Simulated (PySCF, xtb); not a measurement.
(E)-1-chloro-1-fluoroprop-1-ene (C₃H₄ClF), SMILES C/C=C(\F)Cl.

xtb with GFN2-xTB at its own geometry gives an orbital gap of 4.76 eV and a dipole moment of 2.41 D.

The structure is a stationary point at B3LYP-D3(BJ)/def2-SVP.

### Question
What does ωB97X/def2-TZVP run with PySCF give? (An estimate is asked for; the answer gives what the named calculation found.)

### Answer
gap 11.92 eV (levels -9.52 and 2.40 eV), dipole 1.77 D.
